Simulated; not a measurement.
# Nudged elastic band run: BCl₃H₂S

input.yaml

```yaml
crystal:
  periodic: [false, false, false]
  atoms:
    - { symbol: B, position_ang: [0.046658, 0.377719, -0.008289] }
    - { symbol: Cl, position_ang: [-0.057558, 0.729351, 1.715374] }
    - { symbol: Cl, position_ang: [1.585075, 0.494491, -0.834615] }
    - { symbol: Cl, position_ang: [-1.432271, 0.102098, -0.92112] }
    - { symbol: S, position_ang: [0.322519, -2.853259, 0.661642] }
    - { symbol: H, position_ang: [-0.971548, -2.821717, 0.241959] }
    - { symbol: H, position_ang: [-0.010675, -2.277584, 1.848451] }
basis:
  gaussian: { orbitals: def2-SVP }
hamiltonian:
  xc: pbe
  dispersion: d4
neb:
  order_check: false
  images: 5
  f_tol: 0.05
  max_iterations: 60
  final_atoms:
    - { symbol: B, position_ang: [0.11329854, -0.64864633, -0.61470005] }
    - { symbol: Cl, position_ang: [-0.16276709, 0.04271134, 2.89639604] }
    - { symbol: Cl, position_ang: [1.57418555, 0.29165575, -0.85140032] }
    - { symbol: Cl, position_ang: [-1.45394765, -0.01399864, -1.08462057] }
    - { symbol: S, position_ang: [0.31103841, -2.30514163, 0.10971247] }
    - { symbol: H, position_ang: [-1.01403585, -2.62523677, 0.1068831] }
    - { symbol: H, position_ang: [0.11442809, -0.99024472, 2.14113133] }
  initial_path:
    images:
      - { positions_ang: [[0.046658, 0.377719, -0.008289], [-0.057558, 0.729351, 1.715374], [1.585075, 0.494491, -0.834615], [-1.432271, 0.102098, -0.92112], [0.322519, -2.853259, 0.661642], [-0.971548, -2.821717, 0.241959], [-0.010675, -2.277584, 1.848451]] }
      - { positions_ang: [[0.03177514, 0.25281083, -0.00306104], [-0.03958338, 0.48129892, 1.88268799], [1.59510933, 0.332529, -0.86256785], [-1.49031713, 0.07218692, -0.92297011], [0.244801, -2.59514125, 0.66825267], [-0.86999203, -2.84164993, 0.10095523], [0.01040706, -1.95093548, 1.8401051]] }
      - { positions_ang: [[0.01689228, 0.12790266, 0.00216691], [-0.02160875, 0.23324684, 2.05000199], [1.60514366, 0.17056699, -0.89052069], [-1.54836326, 0.04227584, -0.92482022], [0.16708301, -2.3370235, 0.67486335], [-0.76843606, -2.86158287, -0.04004854], [0.03148912, -1.62428696, 1.83175919]] }
      - { positions_ang: [[0.00200942, 0.00299449, 0.00739487], [-0.00363413, -0.01480524, 2.21731598], [1.615178, 0.00860499, -0.91847354], [-1.60640938, 0.01236475, -0.92667032], [0.08936501, -2.07890575, 0.68147402], [-0.6668801, -2.8815158, -0.18105231], [0.05257118, -1.29763844, 1.82341329]] }
      - { positions_ang: [[0.03910579, -0.21421912, -0.1999701], [-0.05667845, 0.00436695, 2.443676], [1.60151385, 0.10295524, -0.8961158], [-1.5555888, 0.00357696, -0.97932041], [0.16325614, -2.15431771, 0.49088684], [-0.78259868, -2.79608946, -0.08507384], [0.07319015, -1.19517387, 1.9293193]] }
      - { positions_ang: [[0.07620217, -0.43143272, -0.40733507], [-0.10972277, 0.02353915, 2.67003602], [1.5878497, 0.1973055, -0.87375806], [-1.50476823, -0.00521084, -1.03197049], [0.23714728, -2.22972967, 0.30029965], [-0.89831727, -2.71066311, 0.01090463], [0.09380912, -1.09270929, 2.03522531]] }
      - { positions_ang: [[0.11329854, -0.64864633, -0.61470005], [-0.16276709, 0.04271134, 2.89639604], [1.57418555, 0.29165575, -0.85140032], [-1.45394765, -0.01399864, -1.08462057], [0.31103841, -2.30514163, 0.10971247], [-1.01403585, -2.62523677, 0.1068831], [0.11442809, -0.99024472, 2.14113133]] }
```

Run as:

```bash
$ dft run input.yaml --threads 2 --pin off --max-ram 3072MiB --backend cpu --events-out ev --progress --plain --runs-dir out
```

Output, in part (warnings, iteration lines, the closing report on the highest movable image, with atoms numbered from 0):

```
NEB end point (image 0): max|allowed force component| = 6.598e-3 eV/Å (the criterion of neb.relax_end_points is 1.000e-2)
NEB end point (image 6): max|allowed force component| = 1.822e-2 eV/Å (the criterion of neb.relax_end_points is 1.000e-2)
NEB iter   1: max|band force component| = 6.243e0 eV/Å  barrier→ = 3.5883 eV  barrier← = 3.5169 eV  Δτ_max = 0.2000 Å  (175 SCF iters)
NEB iter   2: max|band force component| = 2.817e0 eV/Å  barrier→ = 1.6433 eV  barrier← = 1.5719 eV  Δτ_max = 0.2000 Å  (147 SCF iters)
NEB iter   3: max|band force component| = 1.785e0 eV/Å  barrier→ = 0.8985 eV  barrier← = 0.8271 eV  Δτ_max = 0.1023 Å  (149 SCF iters)
NEB iter   4: max|band force component| = 8.431e-1 eV/Å  barrier→ = 0.7664 eV  barrier← = 0.6950 eV  Δτ_max = 0.1143 Å  (137 SCF iters)
NEB iter   5: max|band force component| = 5.334e-1 eV/Å  barrier→ = 0.6818 eV  barrier← = 0.6104 eV  CI = image 3  Δτ_max = 0.1978 Å  (130 SCF iters)
NEB iter   6: max|band force component| = 3.456e0 eV/Å  barrier→ = 0.6914 eV  barrier← = 0.6200 eV  CI = image 3  Δτ_max = 0.0983 Å  (132 SCF iters)
NEB iter   7: max|band force component| = 5.553e-1 eV/Å  barrier→ = 0.6743 eV  barrier← = 0.6029 eV  CI = image 3  Δτ_max = 0.1171 Å  (132 SCF iters)
NEB iter   8: max|band force component| = 2.488e-1 eV/Å  barrier→ = 0.6527 eV  barrier← = 0.5813 eV  CI = image 3  Δτ_max = 0.1590 Å  (138 SCF iters)
NEB iter   9: max|band force component| = 6.137e-1 eV/Å  barrier→ = 0.6458 eV  barrier← = 0.5744 eV  CI = image 3  Δτ_max = 0.0802 Å  (131 SCF iters)
NEB iter  10: max|band force component| = 2.392e-1 eV/Å  barrier→ = 0.6435 eV  barrier← = 0.5721 eV  CI = image 3  Δτ_max = 0.1544 Å  (123 SCF iters)
NEB iter  11: max|band force component| = 1.726e-1 eV/Å  barrier→ = 0.6424 eV  barrier← = 0.5710 eV  CI = image 3  Δτ_max = 0.1265 Å  (127 SCF iters)
NEB iter  12: max|band force component| = 8.480e-1 eV/Å  barrier→ = 0.6423 eV  barrier← = 0.5709 eV  CI = image 3  Δτ_max = 0.0652 Å  (131 SCF iters)
NEB iter  13: max|band force component| = 9.829e-2 eV/Å  barrier→ = 0.6423 eV  barrier← = 0.5709 eV  CI = image 3  Δτ_max = 0.0563 Å  (120 SCF iters)
NEB iter  14: max|band force component| = 8.052e-2 eV/Å  barrier→ = 0.6423 eV  barrier← = 0.5709 eV  CI = image 3  Δτ_max = 0.1282 Å  (113 SCF iters)
NEB iter  15: max|band force component| = 8.245e-2 eV/Å  barrier→ = 0.6423 eV  barrier← = 0.5709 eV  CI = image 3  Δτ_max = 0.0645 Å  (116 SCF iters)
NEB iter  16: max|band force component| = 9.071e-2 eV/Å  barrier→ = 0.6423 eV  barrier← = 0.5709 eV  CI = image 3  Δτ_max = 0.0322 Å  (109 SCF iters)
NEB iter  17: max|band force component| = 4.427e-2 eV/Å  barrier→ = 0.6423 eV  barrier← = 0.5709 eV  CI = image 3  Δτ_max = 0.0000 Å  (228 SCF iters)
Total energy: -49078.28890119 eV, -1803.5938506598 hartree
Atom 0 at     0.066056    -0.408545    -0.104865 Å, force     0.000507    -0.000045     0.000436 eV/Å
Atom 1 at    -0.168189     0.106940     2.021220 Å, force    -0.000009     0.000035    -0.000150 eV/Å
Atom 2 at     1.588209     0.344033    -0.636296 Å, force    -0.000083     0.000052    -0.000053 eV/Å
Atom 3 at    -1.459922     0.006591    -0.921961 Å, force    -0.000236     0.000025    -0.000195 eV/Å
Atom 4 at     0.324290    -2.311757     0.312479 Å, force    -0.000412    -0.000056    -0.000308 eV/Å
Atom 5 at    -1.000805    -2.636400     0.316827 Å, force     0.000235    -0.000071     0.000044 eV/Å
Atom 6 at     0.132561    -1.349764     1.715997 Å, force    -0.000003     0.000058     0.000225 eV/Å
Dipole moment:    -0.146867    -0.418916     0.167280 e Å
```

The forces met the threshold. A vibrational analysis at the climbing image gives one clearly imaginary mode, 526i cm⁻¹: a first-order saddle point. The orbitals stay closed-shell, which can raise the energy where a bond breaks towards radicals; this wasn't checked here.

Final band (atoms are numbered from 1 in the order of the input):

| image | path coordinate (Å) | energy (eV) | B1–Cl2 (Å) | S5–H7 (Å) | B1–S5 (Å) |
| --- | --- | --- | --- | --- | --- |
| 0 | 0.00 | 0.00 | 1.76 | 1.36 | 3.31 |
| 1 | 0.64 | 0.03 | 1.78 | 1.36 | 2.78 |
| 2 | 1.28 | 0.18 | 1.86 | 1.38 | 2.21 |
| 3 | 1.92 | 0.64 | 2.20 | 1.71 | 1.97 |
| 4 | 2.37 | 0.35 | 2.67 | 2.04 | 1.86 |
| 5 | 2.81 | 0.11 | 3.17 | 2.30 | 1.83 |
| 6 | 3.25 | 0.07 | 3.59 | 2.43 | 1.82 |

Time of the run: 3.7 min on 2 threads of Intel(R) Xeon(R) Platinum 8259CL CPU @ 2.50GHz (Skylake/Cascade Lake), with other jobs on the host, peak memory 0.17 GiB.
